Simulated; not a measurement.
Reactions of `[F][AlH][CH2]S`.

Isolated molecules relaxed with PBE0-D4/def2-TZVP; ΔE leaves out vibrations. CCSD(T)/CBS is the MP2 limit (def2-TZVPP, def2-QZVPP) plus CCSD(T) − MP2 in def2-TZVPP, frozen cores. This one scheme is used for every species. Functionals use def2-TZVPP. Triplets are unrestricted, without spin–orbit coupling. For Se outer-core shells are correlated without core-valence functions, which leaves a few kJ/mol of doubt a bond. Scalar relativity is left out up to krypton. Each species was taken in one conformer, which may not be the lowest.

| reaction | CCSD/CBS(def2) (kJ/mol) | ωB97X-V (kJ/mol) | B2PLYP (kJ/mol) | CCSD(T)/CBS(def2) (kJ/mol) |
| --- | --- | --- | --- | --- |
| `[F][AlH][CH2]S` → `C[S][AlH][F]` | -112 | -111 | -113 | -113 |
| `[F][AlH][CH2]S` + H₂Se → `[F][AlH][SeH]` + CH₃SH | -129 | -124 | -127 | -128 |
| `[F][AlH][CH2]S` → `[CH2]` (triplet) + `[F][AlH][SH]` | 290 | 315 | 293 | 302 |
| `[F][AlH][CH2]S` + CH₃OH → `C[O][AlH][F]` + CH₃SH | -145 | -144 | -151 | -143 |
| `[F][AlH][CH2]S` → `[CH3][Al]([F])[SH]` | -183 | -178 | -183 | -183 |
| `[F][AlH][CH2]S` + `NBO` → `OBNCS` + `[F][AlH2]` | 73 | 66 | 71 | 71 |
| `[F][AlH][CH2]S` + `CC(C)O[SiH3]` → `CC(C)[O][AlH][F]` + `[SiH3]CS` | -52 | -52 | -53 | -52 |

Largest T1 diagnostic: 0.013, for `C[O][AlH][F]`.

Wall-clock times of runs on species here: PBE0-D4/def2-TZVP vibrational analysis (15 runs), 1.9 s to 4.1 min each. They ran on 2 to 4 threads of various AMD EPYC, Arm Neoverse and Intel Xeon processors (where recorded), plus one NVIDIA H100 GPU for one of the runs. Some shared hosts and GPUs; development build.
